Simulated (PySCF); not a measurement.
Structure problem from calculated spectra and properties.

Formula: C5H17NSi3.

| Item | Value |
| --- | --- |
| Rotational structure | rotational constants A, B, C: 1.968, 0.519, 0.471 GHz [PBE0-D3(BJ)/def2-SVP] |
| Triplet | lowest triplet excitation (Tamm–Dancoff): 5.29 eV [TDA PBE0/def2-SVPD] |
| UV, strongest line | among the 10 lowest singlet transitions: S7 at 6.41 eV (193 nm, f = 0.025) [TDDFT PBE0/def2-SVPD] |
| Dipole | 1.81 D [PBE0/def2-SVPD] |
| Valence photoelectron | vertical ionisation energy: 7.83 eV [ΔSCF PBE0/def2-SVPD] |
| 13C NMR | chemical shifts (computed TMS as zero) by class: 52.4 (2 C), 31.6 (2 C), -17.1 (1 C) ppm [GIAO B3LYP/pcSseg-1] |
| NMR, other nuclei | isotropic shieldings of nuclei other than C and H, by class: 220 (1 N), 370 (1 Si), 408 (2 Si) ppm [GIAO B3LYP/pcSseg-1] |

Gas-phase values; electronic properties from PySCF, density fitting. Levels stand in brackets. Isolated species at its PBE0-D3(BJ)/def2-SVP geometry (one conformer only). NMR classes are plain means over equivalent atoms (diastereotopic ones count apart unless rotation or inversion swaps them), as if these changed places fast.

**Question.** Give a SMILES that accounts for the data.

**Answer.** Numbering: `[SiH3:1][CH:2]([SiH3:3])[SiH2:4][N:5]1[CH2:6][CH2:7][CH2:8][CH2:9]1`. Its formula, C5H17NSi3, gives 1 degree of unsaturation: 1 ring and 0 π bonds in the structure found. 5 carbons fall into 3 classes; from least to most shielded: ring sp3 carbon bound to nitrogen [C6/C9] (52.4 ppm, 2 C, up to 4.5 ppm apart in this geometry), ring CH2 carbon [C7/C8] (31.6 ppm, 2 C), chain sp3 carbon bound to silicon [C2] (-17.1 ppm). The other shieldings belong to: 220 ppm, silicon-bound nitrogen [N5]; 370 ppm, SiH2 silicon [Si4]; 408 ppm, SiH3 silicon [Si1/Si3]. The first electron is taken from the HOMO, whose largest Löwdin shares are 0.51 on the silicon-bound nitrogen, 0.09 on each of 2 atoms of one kind (sp3 carbon bound to nitrogen) and 0.06 on the SiH2 silicon. The optimised geometry has point group C1 and is an asymmetric top. Structure: `[SiH3]C([SiH3])[SiH2]N1CCCC1`. The assignments are read from this structure; whether some other isomer fits the data as well wasn't checked.

Wall times with 26 atoms in the input: B3LYP/pcSseg-1 NMR shielding, 70 s; TDDFT PBE0/def2-SVPD, 4.2 min; PBE0-D3(BJ)/def2-SVP geometry optimisation, 11 min. They ran on one thread of Arm Neoverse V2. The times give a sense of scale, and aren't a controlled comparison. The hosts were shared, so the times are rough.
